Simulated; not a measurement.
`[CH3][Zr]12345678([F])([C@H]9[C@@H]1[C@@H]2[C@@H]3[C@H]94)[C@H]1[C@@H]5[C@@H]6[C@@H]7[C@H]18` and `[CH3][Hf]12345678([F])([C@H]9[C@@H]1[C@@H]2[C@@H]3[C@H]94)[C@H]1[C@@H]5[C@@H]6[C@@H]7[C@H]18` differ in one element.

PBE0-D4/def2-TZVP geometries, multiplicity 1.

Elements past krypton have def2 core potentials.

```json
{"property": "LUMO energy (PBE0/def2-TZVPP) / eV", "`[CH3][Zr]12345678([F])([C@H]9[C@@H]1[C@@H]2[C@@H]3[C@H]94)[C@H]1[C@@H]5[C@@H]6[C@@H]7[C@H]18`": "-0.91"}
{"property": "HOMO energy (B3LYP/def2-TZVPP) / eV", "`[CH3][Zr]12345678([F])([C@H]9[C@@H]1[C@@H]2[C@@H]3[C@H]94)[C@H]1[C@@H]5[C@@H]6[C@@H]7[C@H]18`": "-6.69"}
{"property": "LUMO energy (PBE/def2-TZVPP) / eV", "`[CH3][Zr]12345678([F])([C@H]9[C@@H]1[C@@H]2[C@@H]3[C@H]94)[C@H]1[C@@H]5[C@@H]6[C@@H]7[C@H]18`": "-1.84"}
{"property": "HOMO energy (ωB97M-V/def2-TZVPP) / eV", "`[CH3][Zr]12345678([F])([C@H]9[C@@H]1[C@@H]2[C@@H]3[C@H]94)[C@H]1[C@@H]5[C@@H]6[C@@H]7[C@H]18`": "-8.95"}
{"property": "HOMO–LUMO gap (B3LYP/def2-TZVPP) / eV", "`[CH3][Zr]12345678([F])([C@H]9[C@@H]1[C@@H]2[C@@H]3[C@H]94)[C@H]1[C@@H]5[C@@H]6[C@@H]7[C@H]18`": "5.55"}
{"property": "HOMO–LUMO gap (PBE0/def2-TZVPP) / eV", "`[CH3][Zr]12345678([F])([C@H]9[C@@H]1[C@@H]2[C@@H]3[C@H]94)[C@H]1[C@@H]5[C@@H]6[C@@H]7[C@H]18`": "5.98"}
```

Problem. Give the same properties after the change, and the shifts. (Best estimate.)

Solution. The program gave:
| property | `[CH3][Hf]12345678([F])([C@H]9[C@@H]1[C@@H]2[C@@H]3[C@H]94)[C@H]1[C@@H]5[C@@H]6[C@@H]7[C@H]18` | shift |
| --- | --- | --- |
| LUMO energy (PBE0/def2-TZVPP) / eV | -0.67 | 0.24 |
| HOMO energy (B3LYP/def2-TZVPP) / eV | -6.66 | 0.03 |
| LUMO energy (PBE/def2-TZVPP) / eV | -1.59 | 0.25 |
| HOMO energy (ωB97M-V/def2-TZVPP) / eV | -8.93 | 0.02 |
| HOMO–LUMO gap (B3LYP/def2-TZVPP) / eV | 5.78 | 0.23 |
| HOMO–LUMO gap (PBE0/def2-TZVPP) / eV | 6.21 | 0.23 |

B3LYP here is the variant with VWN-RPA as its local correlation; programs differ in this.

Positive LUMOs are unbound, so they and the gaps depend on the basis.

Wall times of runs on species here (26 atoms): B97M-V/def2-TZVPP single point (2 runs), 4.8 to 13 s each; PBE0-D4/def2-TZVPP single point (2 runs), 6 to 12 s each; wB97M-V/def2-TZVPP single point (2 runs), 11 to 12 s each; PBE0-D4/def2-TZVP relaxation (2 runs), 69 to 70 s each. They ran on one NVIDIA H100 GPU, with 11 threads of AMD EPYC 7R13. The hosts were shared with other jobs. The program was a development build.
